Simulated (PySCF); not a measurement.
Finite-field polarisability of Si⁺ (silicon, charge +1)

[Ne] 3s2 3p1, 2P determinant. All numbers are calculated (PySCF 2.14, no relativity, point nucleus, in aug-cc-pwCVDZ (6s5p3d, 36 functions)). Frozen: [Ne]. Energy changes in a uniform field (μhartree):

```csv
axis,F (au),HF,MP2,CCSD,CCSD(T)
x,0.0032,-98.764,-94.847,-92.319,-92.244
x,0.0064,-395.087,-379.426,-369.315,-369.016
y,0.0031,-98.763,-95.663,-92.432,-92.354
y,0.0062,-395.285,-382.897,-369.975,-369.663
```

By symmetry the remaining axis equals x.

Derive α along x at CCSD(T) from the two fields.

With ΔE = −αF²/2 − γF⁴/24, α = −(16 ΔE(F) − ΔE(2F))/(6F²) = 18.02 bohr³.

And the mean polarisability at each level?

The components xx, yy, zz at CCSD(T) are 18.02, 19.22, 18.02, the third axis being equal by symmetry to one of the two computed. Means: HF 19.71, MP2 18.98, CCSD 18.43, CCSD(T) 18.42 bohr³.

A double-zeta set is small for polarisabilities.
